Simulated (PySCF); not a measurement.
Lewis adducts of Al(H)3. All species are isolated molecules in the gas phase. One relaxed conformer stands for each flexible species; it need not be the lowest. Strings in code marks are SMILES.

The charge on the central atom (Mulliken) from two functionals at the same geometries (B3LYP-D3(BJ)/def2-SVP), both in PySCF: PBE-D3(BJ)/def2-TZVP and B3LYP-D3(BJ)/def2-TZVP. B3LYP has the VWN-RPA correlation part, as in Gaussian. 

```
species                                  PBE-D3(BJ)/def2-TZVP (e)
---------------------------------------  ------------------------
adduct with N(CH3)3 ([Al(H)3(N(CH3)3)])                      0.08
adduct with pyridine                                         0.09
adduct with NCH ([Al(H)3(NCH)])                              0.10
adduct with CH3OH                                            0.15
```

Problem. What does B3LYP-D3(BJ)/def2-TZVP give for each?

Solution. 
- adduct with N(CH3)3 ([Al(H)3(N(CH3)3)]): 0.21
- adduct with pyridine: 0.22
- adduct with NCH ([Al(H)3(NCH)]): 0.21
- adduct with CH3OH: 0.27
Over these rows, drawn at random from the members with no instability flagged (it was tested for open shells, ions and some series alone), PBE minus B3LYP-D3(BJ): mean -0.12 e, from -0.14 e to -0.11 e.
